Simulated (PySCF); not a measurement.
A GIAO shielding run with PySCF 2.14 (density fitting, non-relativistic, gas phase) on SMILES [SiH2]([SiH2]N)C(F)(F)C1CCC1, C5H13F2NSi2:

```
$ OMP_NUM_THREADS=1 python probes_run.py task.json out

{"job": {"kind": "nmr", "xc": "PBE0", "basis": "pcSseg-1"}, "charge": 0, "multiplicity": 1}
N      3.563715    -1.038311    -0.172452
Si     3.443616     0.660161     0.072432
Si     1.296481     1.226608    -0.564161
C      0.068431     0.198664     0.543073
F      0.377131    -1.143362     0.427718
F      0.360816     0.480422     1.864546
C     -1.411929     0.408707     0.311513
C     -2.393487    -0.530483     1.039757
C     -3.130270    -0.759169    -0.287726
C     -1.967113    -0.085291    -1.033302
H      2.815253    -1.635558     0.142676
H      4.447566    -1.504559    -0.045933
H      3.754114     1.126984     1.437523
H      4.455548     1.237248    -0.819030
H      0.847450     0.933576    -1.930929
H      0.878295     2.606297    -0.286575
H     -1.621756     1.462834     0.498031
H     -2.969342    -0.082626     1.846131
H     -1.900714    -1.427398     1.409344
H     -3.326611    -1.796107    -0.550199
H     -4.056894    -0.193503    -0.358103
H     -2.232216     0.685922    -1.752793
H     -1.302836    -0.804073    -1.508525
```

Hardware: 1 thread of an Arm Neoverse V2, shared host. The job also computes population analyses, field gradients, ring-centre shieldings.

(1) How large is the calculation?

(2) How long does it take, and how much memory does it need?

Answers

(1) 96 electrons, 249 basis functions and 1333 auxiliary functions.

(2) 81 s of wall time, with 14 SCF cycles and 4 response iterations; peak memory 1.1 GiB. Times on a shared host scatter by some tens of per cent.
